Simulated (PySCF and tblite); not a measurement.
Values are calculated unless marked as measured or tabulated.
C5H7F3, numbered as in [CH2:1]=[CH:2][CH2:3][CH2:4][C:5]([F:6])([F:7])[F:8].

The ensemble was built from 90 distance-geometry starts (ETKDG and KDG, MMFF94s, GFN2-xTB) and rests on PBE0-D3(BJ)/def2-SVP geometries. Free energies are PBE0-D3(BJ)/def2-TZVP single points with GFN2-xTB rigid-rotor and vibrational terms (modes under about 100 cm⁻¹ blended into free rotors). Symmetry numbers and mirror images are counted. Conformers within 4 kcal/mol (GFN2-xTB free energy) were kept, 7 at most. GIAO shieldings: PBE0/pcSseg-1. Shifts are against TMS (¹H), TMS (¹³C), CFCl3 (¹⁹F) at the same level; of two unlike H on one atom, a is the less shielded. Run with PySCF (density fitting) and tblite.

Problem. What shifts does this protocol give at 298.15 K under fast conformational exchange?

Solution. ¹H: 6.05 (H2, 1H), 5.43 (H1a, 1H), 5.38 (H1b, 1H), 2.24 (H3, 2H), 1.83 (H4, 2H) ppm. ¹³C: 145.3 (C2), 131.9 (C5), 123.9 (C1), 35.9 (C4), 30.0 (C3) ppm. ¹⁹F: -83.2 (F6/F7/F8) ppm.

Problem. How do the conformers differ?

Solution. Torsions listed: C1–C2–C3–C4, C2–C3–C4–C5. Of a mirror pair one member is shown.
```
conformer        shape  weight %
        1   119°, 179°      59.2
        2    2°, -178°      24.4
        3  -116°, -70°       9.0
        4   -125°, 68°       6.3
        5    -2°, -84°       1.2
```

```
  signal      1      2      3      4      5  average
     H1a   5.53   5.16   5.40   5.50   5.51     5.43
     H1b   5.38   5.37   5.36   5.40   5.54     5.38
      H2   5.91   6.33   6.37   5.86   6.08     6.05
      H3   2.23   2.26   2.21   2.25   2.29     2.24
      H4   1.79   1.91   1.86   1.86   2.08     1.83
      C1  125.4  119.6  124.5  125.7  121.7    123.9
      C2  145.2  145.4  146.1  145.4  143.2    145.3
      C3   31.0   27.1   30.9   31.1   27.0     30.0
      C4   37.4   32.1   37.1   35.6   30.0     35.9
      C5  131.5  132.6  132.3  131.5  132.2    131.9
F6/F7/F8  -84.1  -83.5  -80.1  -78.9  -80.1    -83.2
```

Problem. Which signal moves most, for its nucleus, between 200 and 400 K through the change of populations alone?

Solution. H2: 6.03 ppm at 200 K, 6.04 ppm at 250 K, 6.05 ppm at 298.15 K, 6.06 ppm at 350 K, 6.06 ppm at 400 K.

Unscaled ¹⁹F shifts at such levels can be off by tens of ppm; differences between conformers or isomers are more reliable. Shifts are unscaled: against experiment ¹³C can be off by 15 ppm or more and ¹H by 0.8 ppm.

Cost: the run behind this (15 atoms in its input) needed 6 min on one thread of Intel Xeon 6975P-C. The host was shared, so the time is rough.
